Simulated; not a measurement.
The numbers below are computed, except where a source is named.
Task: These are the eigenvalues of the occupied orbitals of an atom or ion with whole-number occupations (eV). Code: a radial shooting solver on a logarithmic mesh with Libxc functionals. Model: Dirac Kohn-Sham, relativistic LDA (MacDonald-Vosko exchange, VWN5 correlation), spin-unpolarised, spherical densities, finite nucleus; Fermi nuclear charge, rms radius of each element as measured or else 0.836 A^(1/3) + 0.57 fm.

orbital  eigenvalue
1s1/2     -92860.75
2s1/2     -17180.45
2p1/2     -16554.94
2p3/2     -14132.66
3s1/2     -4544.596
3p1/2     -4258.034
3p3/2     -3712.133
3d3/2     -3239.319
3d5/2     -3123.097
4s1/2     -1425.282
4p1/2     -1299.019
4p3/2     -1161.488
4d3/2     -954.5670
4d5/2     -928.4215
4f5/2     -657.0673
4f7/2     -650.6935
5s1/2     -613.7068
5p1/2     -563.7116

Which element is it, and in what charge state? The configuration may be excited. Open shells, if any, fill j = l - 1/2 first.

Result: Z = 84, polonium, charge +21: Po21+ in [Kr] 4d10 4f14 5s2 5p1. The list shows which subshells hold electrons but not how many an open one holds; the 1s level, -3412.6 hartree, gives Z - s = 82.6 by -(Z - s)^2/2, which with screening and relativity narrows Z to a few neighbours, and the depths of the outer levels then fix element, charge and occupations together.

Run time: the calculation behind this took 0.15 s of wall time on one thread (processor not recorded).
